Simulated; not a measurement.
Reactions of `C=C[SiH2]N[SiH](Cl)Cl`.

Isolated molecules relaxed with PBE0-D4/def2-TZVP; ΔE leaves out vibrations. CBS: MP2 limit from def2 TZ/QZ plus the TZ coupled-cluster correction, frozen cores. This one scheme is used for every species. Functionals use def2-TZVPP. def2 core potentials past Kr. For I outer-core shells are correlated without core-valence functions, which leaves a few kJ/mol of doubt a bond. One conformer a species, not always the lowest.

| reaction | CCSD(T)/CBS(def2) (kJ/mol) |
| --- | --- |
| `C=C[SiH2]N[SiH](Cl)Cl` + NH₃ → `C=C[SiH2]N` + `N[SiH](Cl)Cl` | 17 |
| `C=C[SiH2]N[SiH](Cl)Cl` + `[SiH3]Cl` → `C=C[SiH2][SiH2]Cl` + `N[SiH](Cl)Cl` | ? |
| `C=C[SiH2]N[SiH](Cl)Cl` + `F[SiH](F)S` → `C=C[SiH2]S[SiH](F)F` + `N[SiH](Cl)Cl` | ? |
| `C=C[SiH2]N[SiH](Cl)Cl` + `F[SiH2]F` → `F[SiH](F)[SiH](Cl)Cl` + `C=C[SiH2]N` | 103 |
| `C=C[SiH2]N[SiH](Cl)Cl` + `CC[SiH2]O` → `CC[SiH](Cl)Cl` + `C=C[SiH2]N[SiH2]O` | -8 |
| `C=C[SiH2]N[SiH](Cl)Cl` + CH₃OH → `CO[SiH](Cl)Cl` + `C=C[SiH2]N` | -34 |
| `C=C[SiH2]N[SiH](Cl)Cl` + `[OH][AlH][OH]` → `C=C[O][AlH][OH]` + `[SiH3]N[SiH](Cl)Cl` | 72 |
| `C=C[SiH2]N[SiH](Cl)Cl` + CH₃SH → `CS[SiH](Cl)Cl` + `C=C[SiH2]N` | 15 |
| `C=C[SiH2]N[SiH](Cl)Cl` + HI → `Cl[SiH](Cl)I` + `C=C[SiH2]N` | 0 |
| `C=C[SiH2]N[SiH](Cl)Cl` + H₂S → `C=C[SiH2]S` + `N[SiH](Cl)Cl` | ? |

Task: Fill in the missing values. (Estimate.)

Result: Computed: `C=C[SiH2]N[SiH](Cl)Cl` + `[SiH3]Cl` → `C=C[SiH2][SiH2]Cl` + `N[SiH](Cl)Cl`: +62.7 kJ/mol; `C=C[SiH2]N[SiH](Cl)Cl` + `F[SiH](F)S` → `C=C[SiH2]S[SiH](F)F` + `N[SiH](Cl)Cl`: -9.5 kJ/mol; `C=C[SiH2]N[SiH](Cl)Cl` + H₂S → `C=C[SiH2]S` + `N[SiH](Cl)Cl`: +1.6 kJ/mol.

Largest T1 diagnostic: 0.013, for `C=C[O][AlH][OH]`.

Wall times of runs on species here (2 to 15 atoms): PBE0-D4/def2-TZVPP single point (24 runs), 0.25 to 13 s each on 2 to 4 threads, plus one NVIDIA H100 GPU for 3 of the runs; PBE0-D4/def2-TZVP vibrational analysis (19 runs), 2.9 s to 8.4 min each on 2 to 4 threads. They ran on various AMD EPYC, Arm Neoverse and Intel Xeon processors (where recorded). Some hosts and some GPUs were shared, so the times are rough. The program was a development build.
